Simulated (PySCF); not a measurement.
1,4-dioxane (C₄H₈O₂), SMILES C1COCCO1, in the twist-boat conformation (D2, no centre of inversion), not the chair (C2h) that the real molecule adopts.

The structure is a stationary point at PBE0-D3(BJ)/def2-SVP. Other conformers were not sampled.

The numbers are results of PBE/def2-TZVP in PySCF, not measurements.

Symmetry labels are those of the subgroup D2 that the program uses (full group D2).

### Question
List the valence orbital energies around the gap with their symmetry. (Estimate from the structure and the level; the computed values follow.)

### Answer

```json
[
 {"orbital": "HOMO−7", "symmetry": "B3", "energy (eV)": "-10.27"},
 {"orbital": "HOMO−6", "symmetry": "B1", "energy (eV)": "-9.79"},
 {"orbital": "HOMO−5", "symmetry": "B3", "energy (eV)": "-9.60"},
 {"orbital": "HOMO−4", "symmetry": "A", "energy (eV)": "-9.19"},
 {"orbital": "HOMO−3", "symmetry": "B2", "energy (eV)": "-8.97"},
 {"orbital": "HOMO−2", "symmetry": "A", "energy (eV)": "-6.69"},
 {"orbital": "HOMO−1", "symmetry": "B1", "energy (eV)": "-5.98"},
 {"orbital": "HOMO", "symmetry": "B3", "energy (eV)": "-5.59"},
 {"orbital": "LUMO", "symmetry": "A", "energy (eV)": "0.43"},
 {"orbital": "LUMO+1", "symmetry": "B1", "energy (eV)": "1.13"},
 {"orbital": "LUMO+2", "symmetry": "A", "energy (eV)": "1.16"},
 {"orbital": "LUMO+3", "symmetry": "B3", "energy (eV)": "1.33"}
]
```
